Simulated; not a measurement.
Species: Sg XXX. Configuration: [Kr] 4d10 4f14 5s2 5p(1/2: 2, 3/2: 3) 5d10 (not the ground configuration).

Method: Dirac Kohn-Sham, PBE, spin-unpolarised, spherical densities, finite nucleus; Fermi nuclear charge, rms radius 5.97 fm (estimated from 0.836 A^(1/3) + 0.57 fm); computed with a radial shooting solver on a logarithmic mesh with Libxc functionals.

Energy parts (eV):
part                       energy
total                 -1099422.20
kinetic                1485923.39
electron-nucleus      -2902962.59
Hartree                 333789.83
exchange-correlation    -16172.83

Orbitals (lengths in bohr, moments of r in powers of bohr):
orbital  occ.  eigenvalue (eV)      <r^2>
1s1/2       2        -165935.4  0.0001705
2s1/2       2        -33488.92   0.002446
2p1/2       2        -32558.08   0.001613
2p3/2       4        -24587.37   0.002764
3s1/2       2        -9425.249    0.01600
3p1/2       2        -8980.338    0.01409
3p3/2       4        -7075.609    0.02005
3d3/2       4        -6378.939    0.01477
3d5/2       6        -6031.706    0.01630
4s1/2       2        -3171.018    0.07185
4p1/2       2        -2958.398    0.07014
4p3/2       4        -2422.618    0.09430
4d3/2       4        -2089.963    0.09017
4d5/2       6        -1998.034    0.09715
4f5/2       6        -1562.582    0.08413
4f7/2       8        -1535.859    0.08718
5s1/2       2        -1331.073     0.2696
5p1/2       2        -1236.959     0.2791
5p3/2       3        -1074.774     0.3580
5d3/2       4        -932.0720     0.3881
5d5/2       6        -905.3126     0.4112

The highest occupied level is 5d5/2 at -905.31 eV. The electron density at the nucleus is 2.052e+07 e/bohr^3. The density falls to 0.001 e/bohr^3 at r = 1.46 bohr.

The calculation behind this took 0.31 s (wall time) on one thread (processor not recorded).
